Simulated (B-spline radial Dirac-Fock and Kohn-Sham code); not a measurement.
EELS cross sections of the Bh N1 (4s) edge

System: neutral bohrium, configuration 1s2 2s2 2p6 3s2 3p6 3d10 4s2 4p6 4d10 4f14 5s2 5p6 5d10 5f14 6s2 6p6 6d5 7s2 (predicted ground configuration). Calculated with a radial B-spline solver, using the first Born approximation with generalised oscillator strengths from a Dirac-Hartree-Slater potential (longitudinal and transverse terms; continuum final states only, so no white lines or fine structure). The edge is taken at 2505.9 eV (orbital energy of the model).

Generalised oscillator strength df/dE of the whole subshell in 10⁻³ per eV, against momentum transfer:

```tsv
q (1/a₀)	3 eV above	6 eV above	15 eV above	100 eV above
0.0400	0.135	0.128	0.119	0.117
0.0695	0.135	0.128	0.119	0.117
0.121	0.135	0.128	0.119	0.117
0.210	0.135	0.128	0.120	0.117
0.365	0.135	0.128	0.120	0.117
0.634	0.136	0.128	0.121	0.118
1.10	0.136	0.130	0.123	0.120
1.91	0.138	0.133	0.128	0.126
3.33	0.144	0.141	0.143	0.145
5.78	0.162	0.163	0.174	0.206
10.0	0.220	0.219	0.219	0.315
17.5	0.0630	0.0685	0.0874	0.147
30.3	0.000375	0.000387	0.000436	0.000575
```

As q goes to zero the values tend to the optical oscillator strength. At 100 eV above the edge the largest value on this grid is at q = 10.0 per a₀; a free electron at rest would take up the loss of 2606 eV at q = 13.8 per a₀, where the Bethe ridge forms once the loss is well above the edge energy.
